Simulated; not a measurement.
# Ligand exchange: CuBr + ZnH(NH2) → CuNH2 + ZnHBr

Species: CuBr (copper(i) bromide), singlet; ZnH(NH2), singlet; CuNH2 `[NH2][Cu]`, singlet; ZnHBr `[ZnH][Br]`, singlet. The partners trade Br for NH2: Cu–Br and Zn–NH2 bonds give way to Cu–NH2 and Zn–Br.

Shapes, held fixed at every level: PBE0-D4/def2-TZVP. Programs: an electronic-structure code. Electronic energies: no zero-point or thermal term.

```tsv
level	kind	ΔE (kJ/mol)	core time (sum over the molecules)
HF/def2-SVP	Hartree–Fock	+74.7	–
SPW92/def2-TZVPP	LDA	+16.0	9.2 s
B3LYP-D4/def2-TZVPP	global hybrid	+26.0	26 s
BHLYP-D4/def2-TZVPP	global hybrid	+46.3	18 s
PBE0-D4/def2-TZVPP	global hybrid	+31.1	20 s
r2SCAN0-D4/def2-TZVPP	global hybrid	+35.3	34 s
wB97X-V/def2-TZVPP	range-separated hybrid	+38.0	40 s
```

wB97X-V/def2-TZVPP gives ΔE = +38.0 kJ/mol; the levels span +16.0 to +74.7. The median of the levels is +35.3. No measured value is set beside it here. Relativity is left out for Br, Cu, Zn. Core time is wall time times threads, on shared x86 and Arm servers, and rough.

Timing: 31 timed runs behind this (inputs of 2 to 5 atoms) needed 0.75 to 24 s of wall time each (median 2.1 s), on 2 threads of AMD EPYC 7R13 (where recorded). Some hosts were shared with other jobs. The program was a development build.
